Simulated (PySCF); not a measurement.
C4H11AlClN, singlet, at a GFN2-xTB geometry (such geometries of metal compounds can be far from the true shape), atoms displaced at random by about 0.03 Å a coordinate; PySCF with PBE/STO-3G, gradient by finite differences.

PySCF was given this input:
```python
from pyscf import gto, scf, dft

mol = gto.M(
    atom='''
Al   -0.809915    0.289023   -0.496762
Cl   -1.930672   -1.260735    0.141456
C    -1.289433    1.373031   -2.093357
H    -0.611022    1.348405   -2.822790
H    -1.381373    2.426472   -1.782738
H    -2.217628    0.983522   -2.466772
N     0.817843    0.506910    0.395118
C     1.680287    1.568886   -0.088706
C     1.304743   -0.326168    1.441757
C     2.462761   -1.240132    1.026441
H     2.656017    1.196538   -0.447817
H     1.961174    2.304920    0.734479
H     1.203261    2.150221   -0.854941
H     1.663399    0.440173    2.231473
H     0.504057   -0.825002    1.886210
H     3.377790   -0.663857    0.684808
H     2.717656   -1.777905    1.895307
H     2.166677   -1.823911    0.214432
''',
    basis='sto-3g',
    charge=0,
    spin=0,
    verbose=4,
)

mf = dft.RKS(mol)
mf.xc = 'pbe'
mf.conv_tol = 1e-11
mf.kernel()
scan, done = mf.as_scanner(), []
scan.scf_summary = {}
def energy(d):
    c = mol.atom_coords()
    c[0, 2] += d
    e = scan(mol.set_geom_(c, unit='Bohr', inplace=False))
    done.append(scan.converged)
    return e
h = 1e-5
fd = (energy(h) - energy(-h)) / (2 * h)
print('dE/dx =', fd)
```

**Question.** What does PySCF print? Leave out banner, timings and long lists.

**Answer.** 
```
PySCF version 2.14.0

[INPUT] verbose = 4
[INPUT] num. atoms = 18
[INPUT] num. electrons = 72
[INPUT] charge = 0
[INPUT] spin (= nelec alpha-beta = 2S) = 0
[INPUT] symmetry False subgroup None
[INPUT] Mole.unit = angstrom
[INPUT] Symbol           X                Y                Z      unit          X                Y                Z       unit  Magmom
[...]
nuclear repulsion = 435.493042682775
number of shells = 36
number of NR pGTOs = 162
number of NR cGTOs = 54
basis = sto-3g
ecp = {}

******** <class 'pyscf.dft.rks.RKS'> ********
method = RKS
initial guess = minao
damping factor = 0
level_shift factor = 0
DIIS = <class 'pyscf.scf.diis.CDIIS'>
diis_start_cycle = 1
diis_space = 8
diis_damp = 0
SCF conv_tol = 1e-11
SCF conv_tol_grad = None
SCF max_cycles = 50
direct_scf = True
direct_scf_tol = 1e-13
XC library pyscf.dft.libxc version 7.1.2
    S. Lehtola, C. Steigemann, M. J. T. Oliveira, and M. A. L. Marques,  SoftwareX 7, 1–5 (2018)
XC functionals = pbe
    J. P. Perdew, K. Burke, and M. Ernzerhof,  Phys. Rev. Lett. 77, 3865 (1996)
    J. P. Perdew, K. Burke, and M. Ernzerhof,  Phys. Rev. Lett. 78, 1396 (1997)
    J. P. Perdew, K. Burke, and M. Ernzerhof,  Phys. Rev. Lett. 77, 3865 (1996)
    J. P. Perdew, K. Burke, and M. Ernzerhof,  Phys. Rev. Lett. 78, 1396 (1997)
radial grids:
    Treutler-Ahlrichs [JCP 102, 346 (1995); DOI:10.1063/1.469408] (M4) radial grids

becke partition: Becke, JCP 88, 2547 (1988); DOI:10.1063/1.454033
pruning grids: <function nwchem_prune>
grids dens level: 3
symmetrized grids: False
atomic radii adjust function: <function treutler_atomic_radii_adjust>
small_rho_cutoff = 0
Set gradient conv threshold to 3.16228e-06
Initial guess from minao.
tot grids = 216328
init E= -905.251394113324
[...]
cycle= 1 E= -905.199133187788  delta_E= 0.0523  |g|= 0.646  |ddm|= 5.11
[...]
cycle= 2 E= -904.330681722011  delta_E= 0.868  |g|= 1.71  |ddm|= 3.19
[...]
cycle= 3 E= -905.31803272349  delta_E= -0.987  |g|= 0.271  |ddm|= 2.69
[...]
cycle= 4 E= -905.343679918124  delta_E= -0.0256  |g|= 0.0738  |ddm|= 0.551
[...]
cycle= 5 E= -905.345503751707  delta_E= -0.00182  |g|= 0.0154  |ddm|= 0.15
[...]
cycle= 6 E= -905.345615640595  delta_E= -0.000112  |g|= 0.0043  |ddm|= 0.0357
[...]
cycle= 7 E= -905.345622440008  delta_E= -6.8e-06  |g|= 0.00132  |ddm|= 0.00726
[...]
cycle= 8 E= -905.345623042158  delta_E= -6.02e-07  |g|= 0.000217  |ddm|= 0.00193
[...]
cycle= 9 E= -905.345623057754  delta_E= -1.56e-08  |g|= 5.9e-05  |ddm|= 0.000335
[...]
cycle= 10 E= -905.34562305904  delta_E= -1.29e-09  |g|= 9.42e-06  |ddm|= 0.000121
[...]
cycle= 11 E= -905.345623059081  delta_E= -4.12e-11  |g|= 1.63e-06  |ddm|= 1.92e-05
[...]
cycle= 12 E= -905.345623059083  delta_E= -1.36e-12  |g|= 5.76e-07  |ddm|= 2.88e-06
[...]
Extra cycle  E= -905.345623059085  delta_E= -1.82e-12  |g|= 6.7e-07  |ddm|= 1.76e-06
converged SCF energy = -905.345623059085
Create scanner for <class 'pyscf.dft.rks.RKS'>

WARN: Mole.unit (angstrom) is changed to Bohr

New geometry
   1 Al    -0.809915000000   0.289023000000  -0.496756708228 AA   -1.530517534177   0.546174313700  -0.938734129091 Bohr
   2 Cl    -1.930672000000  -1.260735000000   0.141456000000 AA   -3.648441316366  -2.382443865654   0.267313098676 Bohr
   3 C     -1.289433000000   1.373031000000  -2.093357000000 AA   -2.436675225976   2.594652550538  -3.955871410941 Bohr
   4 H     -0.611022000000   1.348405000000  -2.822790000000 AA   -1.154664236084   2.548116154994  -5.334300007161 Bohr
   5 H     -1.381373000000   2.426472000000  -1.782738000000 AA   -2.610416645869   4.585367528926  -3.368886571855 Bohr
   6 H     -2.217628000000   0.983522000000  -2.466772000000 AA   -4.190709566167   1.858587217484  -4.661523491746 Bohr
   7 N      0.817843000000   0.506910000000   0.395118000000 AA    1.545499282893   0.957921069803   0.746664806886 Bohr
   8 C      1.680287000000   1.568886000000  -0.088706000000 AA    3.175282240667   2.964764860664  -0.167630045606 Bohr
   9 C      1.304743000000  -0.326168000000   1.441757000000 AA    2.465606932943  -0.616368190597   2.724525868175 Bohr
  10 C      2.462761000000  -1.240132000000   1.026441000000 AA    4.653943800260  -2.343509838309   1.939692373025 Bohr
  11 H      2.656017000000   1.196538000000  -0.447817000000 AA    5.019144712189   2.261129117635  -0.846251483924 Bohr
  12 H      1.961174000000   2.304920000000   0.734479000000 AA    3.706081742618   4.355667539033   1.387964154244 Bohr
  13 H      1.203261000000   2.150221000000  -0.854941000000 AA    2.273833746370   4.063328797288  -1.615604342662 Bohr
  14 H      1.663399000000   0.440173000000   2.231473000000 AA    3.143368545875   0.831806417428   4.216872824362 Bohr
  15 H      0.504057000000  -0.825002000000   1.886210000000 AA    0.952529681170  -1.559027832218   3.564420313416 Bohr
  16 H      3.377790000000  -0.663857000000   0.684808000000 AA    6.383098006295  -1.254507915875   1.294099567911 Bohr
  17 H      2.717656000000  -1.777905000000   1.895307000000 AA    5.135625540781  -3.359753525495   3.581611151971 Bohr
  18 H      2.166677000000  -1.823911000000   0.214432000000 AA    4.094426130394  -3.446692265582   0.405217752343 Bohr

******** <class 'pyscf.scf.hf.RKS_Scanner'> ********
method = RKS_Scanner
initial guess = minao
damping factor = 0
level_shift factor = 0
DIIS = <class 'pyscf.scf.diis.CDIIS'>
diis_start_cycle = 1
diis_space = 8
diis_damp = 0
SCF conv_tol = 1e-11
SCF conv_tol_grad = None
SCF max_cycles = 50
direct_scf = True
direct_scf_tol = 1e-13
XC library pyscf.dft.libxc version 7.1.2
    S. Lehtola, C. Steigemann, M. J. T. Oliveira, and M. A. L. Marques,  SoftwareX 7, 1–5 (2018)
XC functionals = pbe
    J. P. Perdew, K. Burke, and M. Ernzerhof,  Phys. Rev. Lett. 77, 3865 (1996)
    J. P. Perdew, K. Burke, and M. Ernzerhof,  Phys. Rev. Lett. 78, 1396 (1997)
    J. P. Perdew, K. Burke, and M. Ernzerhof,  Phys. Rev. Lett. 77, 3865 (1996)
    J. P. Perdew, K. Burke, and M. Ernzerhof,  Phys. Rev. Lett. 78, 1396 (1997)
radial grids:
    Treutler-Ahlrichs [JCP 102, 346 (1995); DOI:10.1063/1.469408] (M4) radial grids

becke partition: Becke, JCP 88, 2547 (1988); DOI:10.1063/1.454033
pruning grids: <function nwchem_prune>
grids dens level: 3
symmetrized grids: False
atomic radii adjust function: <function treutler_atomic_radii_adjust>
small_rho_cutoff = 0
Set gradient conv threshold to 3.16228e-06
tot grids = 216328
init E= -905.345622800797
[...]
cycle= 1 E= -905.345622950353  delta_E= -1.5e-07  |g|= 2.69e-06  |ddm|= 1.11e-05
[...]
cycle= 2 E= -905.345622950343  delta_E= 9.78e-12  |g|= 4.93e-06  |ddm|= 1.24e-05
[...]
cycle= 3 E= -905.345622950353  delta_E= -9.55e-12  |g|= 5.96e-07  |ddm|= 7.97e-06
[...]
Extra cycle  E= -905.345622950354  delta_E= -9.09e-13  |g|= 9.96e-07  |ddm|= 2.45e-06
converged SCF energy = -905.345622950354

WARN: Mole.unit (angstrom) is changed to Bohr

New geometry
   1 Al    -0.809915000000   0.289023000000  -0.496767291772 AA   -1.530517534177   0.546174313700  -0.938754129091 Bohr
   2 Cl    -1.930672000000  -1.260735000000   0.141456000000 AA   -3.648441316366  -2.382443865654   0.267313098676 Bohr
   3 C     -1.289433000000   1.373031000000  -2.093357000000 AA   -2.436675225976   2.594652550538  -3.955871410941 Bohr
   4 H     -0.611022000000   1.348405000000  -2.822790000000 AA   -1.154664236084   2.548116154994  -5.334300007161 Bohr
   5 H     -1.381373000000   2.426472000000  -1.782738000000 AA   -2.610416645869   4.585367528926  -3.368886571855 Bohr
   6 H     -2.217628000000   0.983522000000  -2.466772000000 AA   -4.190709566167   1.858587217484  -4.661523491746 Bohr
   7 N      0.817843000000   0.506910000000   0.395118000000 AA    1.545499282893   0.957921069803   0.746664806886 Bohr
   8 C      1.680287000000   1.568886000000  -0.088706000000 AA    3.175282240667   2.964764860664  -0.167630045606 Bohr
   9 C      1.304743000000  -0.326168000000   1.441757000000 AA    2.465606932943  -0.616368190597   2.724525868175 Bohr
  10 C      2.462761000000  -1.240132000000   1.026441000000 AA    4.653943800260  -2.343509838309   1.939692373025 Bohr
  11 H      2.656017000000   1.196538000000  -0.447817000000 AA    5.019144712189   2.261129117635  -0.846251483924 Bohr
  12 H      1.961174000000   2.304920000000   0.734479000000 AA    3.706081742618   4.355667539033   1.387964154244 Bohr
  13 H      1.203261000000   2.150221000000  -0.854941000000 AA    2.273833746370   4.063328797288  -1.615604342662 Bohr
  14 H      1.663399000000   0.440173000000   2.231473000000 AA    3.143368545875   0.831806417428   4.216872824362 Bohr
  15 H      0.504057000000  -0.825002000000   1.886210000000 AA    0.952529681170  -1.559027832218   3.564420313416 Bohr
  16 H      3.377790000000  -0.663857000000   0.684808000000 AA    6.383098006295  -1.254507915875   1.294099567911 Bohr
  17 H      2.717656000000  -1.777905000000   1.895307000000 AA    5.135625540781  -3.359753525495   3.581611151971 Bohr
  18 H      2.166677000000  -1.823911000000   0.214432000000 AA    4.094426130394  -3.446692265582   0.405217752343 Bohr

******** <class 'pyscf.scf.hf.RKS_Scanner'> ********
method = RKS_Scanner
initial guess = minao
damping factor = 0
level_shift factor = 0
DIIS = <class 'pyscf.scf.diis.CDIIS'>
diis_start_cycle = 1
diis_space = 8
diis_damp = 0
SCF conv_tol = 1e-11
SCF conv_tol_grad = None
SCF max_cycles = 50
direct_scf = True
direct_scf_tol = 1e-13
XC library pyscf.dft.libxc version 7.1.2
    S. Lehtola, C. Steigemann, M. J. T. Oliveira, and M. A. L. Marques,  SoftwareX 7, 1–5 (2018)
XC functionals = pbe
    J. P. Perdew, K. Burke, and M. Ernzerhof,  Phys. Rev. Lett. 77, 3865 (1996)
    J. P. Perdew, K. Burke, and M. Ernzerhof,  Phys. Rev. Lett. 78, 1396 (1997)
    J. P. Perdew, K. Burke, and M. Ernzerhof,  Phys. Rev. Lett. 77, 3865 (1996)
    J. P. Perdew, K. Burke, and M. Ernzerhof,  Phys. Rev. Lett. 78, 1396 (1997)
radial grids:
    Treutler-Ahlrichs [JCP 102, 346 (1995); DOI:10.1063/1.469408] (M4) radial grids

becke partition: Becke, JCP 88, 2547 (1988); DOI:10.1063/1.454033
pruning grids: <function nwchem_prune>
grids dens level: 3
symmetrized grids: False
atomic radii adjust function: <function treutler_atomic_radii_adjust>
small_rho_cutoff = 0
Set gradient conv threshold to 3.16228e-06
tot grids = 216328
init E= -905.345623466941
[...]
cycle= 1 E= -905.345623167779  delta_E= 2.99e-07  |g|= 3.8e-06  |ddm|= 2.09e-05
[...]
cycle= 2 E= -905.34562316777  delta_E= 8.87e-12  |g|= 6.15e-06  |ddm|= 1.7e-05
[...]
cycle= 3 E= -905.345623167785  delta_E= -1.55e-11  |g|= 9.6e-07  |ddm|= 1.02e-05
[...]
cycle= 4 E= -905.345623167787  delta_E= -1.59e-12  |g|= 2.73e-07  |ddm|= 1.91e-06
[...]
Extra cycle  E= -905.345623167787  delta_E= -2.27e-13  |g|= 5.25e-07  |ddm|= 1.25e-06
converged SCF energy = -905.345623167787
dE/dx = 0.010871650601984582
```
